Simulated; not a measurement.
Results at the PBE0-D4/def2-TZVP geometry: HOMO energy (B3LYP/def2-TZVPP) -6.79 eV; size of the dipole moment (PBE/def2-TZVPP) 2.39 D; HOMO energy (ωB97M-V/def2-TZVPP) -9.14 eV.

Each molecule was computed in one conformer, which needn't be the lowest.

Q: Which molecule gave them?
A. `N=C1S[SiH]1O`
B. `C[SiH2]C(F)Cl`
C. `OBCCl`
D. `O=[CH][InH2]`

A: A. The others give `C[SiH2]C(F)Cl`: -7.96, 1.46, -10.45; `OBCCl`: -8.32, 1.04, -10.84; `O=[CH][InH2]`: -6.20, 1.93, -8.54.

B3LYP here is the variant with VWN-RPA as its local correlation; programs differ in this.

Wall times of runs on species here: PBE0-D4/def2-TZVP vibrational analysis (3 runs), 59 s to 3.2 min each. They ran on 2 threads of Arm Neoverse V1 or Arm Neoverse V2. Shared hosts; development build.
